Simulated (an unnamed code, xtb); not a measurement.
One start relaxed at several levels (xtb for GFN2-xTB, else the unnamed code in def2-TZVP; the unnamed code runs restricted): C2H10OSi2 (intended: SMILES C[SiH2]C[SiH2]O), torsions set: C1-Si2-C3-Si4 = -60 deg, Si2-C3-Si4-O5 = -60 deg, H6-C1-Si2-C3 = -120 deg.

```xyz
15

C      0.7875     0.6350     1.7015
Si     0.4830     1.2258    -0.0422
C     -1.0461     0.3949    -0.7195
Si    -0.8090    -1.4581    -0.7261
O      0.5370    -1.8701    -1.7090
H      0.7623     1.5009     2.3945
H      1.7814     0.1452     1.7571
H     -0.0001    -0.0918     1.9879
H      1.6411     0.8852    -0.8817
H      0.2896     2.6834    -0.0371
H     -1.9189     0.6534    -0.0855
H     -1.2264     0.7461    -1.7561
H     -0.5706    -1.9215     0.6488
H     -2.0187    -2.1061    -1.2543
H      1.3079    -1.4222    -1.2781
```
Charge 0, spin multiplicity 1.

Bonds are judged by distance (1.2 times the sum of covalent radii, 1.32 for bridging hydrogen, 1.5 where pieces are held stiffly; atoms across a flat four-ring of two O, N, S or halogen bridges, and doubly bridged s-block atoms, are not joined).

```json
[
 {"level": "GFN2-xTB", "first stationary point": "minimum", "lowering from it (kcal/mol)": "0.0", "final structure": "same bonds", "point group": "C1", "C–Si bonds (Å)": "1.897 to 1.903", "O–Si bonds (Å)": "1.626", "C–H bonds (Å)": "1.086 to 1.090", "lowest mode (cm⁻¹)": "35", "rough cost (core-s, shared machine)": "-"},
 {"level": "PBE", "first stationary point": "minimum", "lowering from it (kcal/mol)": "0.0", "final structure": "same bonds", "point group": "C1", "C–Si bonds (Å)": "1.879 to 1.888", "O–Si bonds (Å)": "1.668", "C–H bonds (Å)": "1.099 to 1.104", "lowest mode (cm⁻¹)": "40", "rough cost (core-s, shared machine)": "500"},
 {"level": "PBE0", "first stationary point": "minimum", "lowering from it (kcal/mol)": "0.0", "final structure": "same bonds", "point group": "C1", "C–Si bonds (Å)": "(withheld)", "O–Si bonds (Å)": "(withheld)", "C–H bonds (Å)": "(withheld)", "lowest mode (cm⁻¹)": "37", "rough cost (core-s, shared machine)": "900"}
]
```

**Question.** Estimate the withheld PBE0 entries.

**Answer.** 
- PBE0, C–Si bonds (Å): 1.866 to 1.875
- PBE0, O–Si bonds (Å): 1.649
- PBE0, C–H bonds (Å): 1.092 to 1.097

PBE: Another start of this set ends 0.16 kcal/mol lower at this level (same bonds; that end against this one: another conformation, C–Si–C–Si torsions 170° against 76°; C1).
PBE0: Another start of this set ends 0.15 kcal/mol lower at this level (same bonds; that end against this one: another conformation, C–Si–C–Si torsions 171° against 76°; C1).
